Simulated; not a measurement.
Reactions of C₂H₂F₄ (`FC(F)C(F)F`).

Computed with an electronic-structure code on PBE0-D4/def2-TZVP structures; ΔE is electronic, products minus reactants. CCSD(T)/CBS is the MP2 limit (def2-TZVPP, def2-QZVPP) plus CCSD(T) − MP2 in def2-TZVPP, frozen cores. This one scheme is used for every species, atoms too. No spin–orbit coupling; open shells (•) take unrestricted orbitals. Spin–orbit coupling would lower the free atoms: a little for C, F. Each species was taken in one conformer, which may not be the lowest.

```
                                       reaction  MP2/CBS(def2) (eV)  CCSD(T)/CBS(def2) (eV)
      `FC(F)C(F)F` + `CCO` → `CCOC(F)F` + `FCF`               -0.21                   -0.20
    `FC(F)C(F)F` + `OCF` → `FCOC(F)C(F)F` + H–F               -0.26                   -0.22
                     `FC(F)C(F)F` → 2 `F[CH]F`•                4.35                    4.24
              `FC(F)C(F)F` → 2 C• + 4 F• + 2 H•               34.04                   32.67
`FC(F)C(F)F` + `OC(F)F` → `FC(F)OC(F)F` + `FCF`                0.24                    0.23
                 `FC(F)C(F)F` → `F[C]F` + `FCF`                2.70                    2.52
            `FC(F)C(F)F` + H₂ → `FCC(F)F` + H–F               -0.93                   -0.88
                    `FC(F)C(F)F` → `FCC(F)(F)F`               -0.33                   -0.32
          `FC(F)C(F)F` + H₂O → `OC(F)F` + `FCF`               -0.10                   -0.11
              `FC(F)C(F)F` → `FC(F)F` + `[CH]F`                3.80                    3.56
```

Largest T1 diagnostic: 0.018, for `[CH]F`.

Wall times of runs on species here (2 to 12 atoms): PBE0-D4/def2-TZVPP single point (17 runs), 0.05 to 3.3 s each on 2 to 4 threads, plus one NVIDIA H100 GPU for one of the runs; PBE0-D4/def2-TZVP vibrational analysis (16 runs), 0.15 s to 3.2 min each on 2 to 4 threads. They ran on various AMD EPYC and Arm Neoverse processors (where recorded). Some hosts and some GPUs were shared with other jobs. The program was a development build.
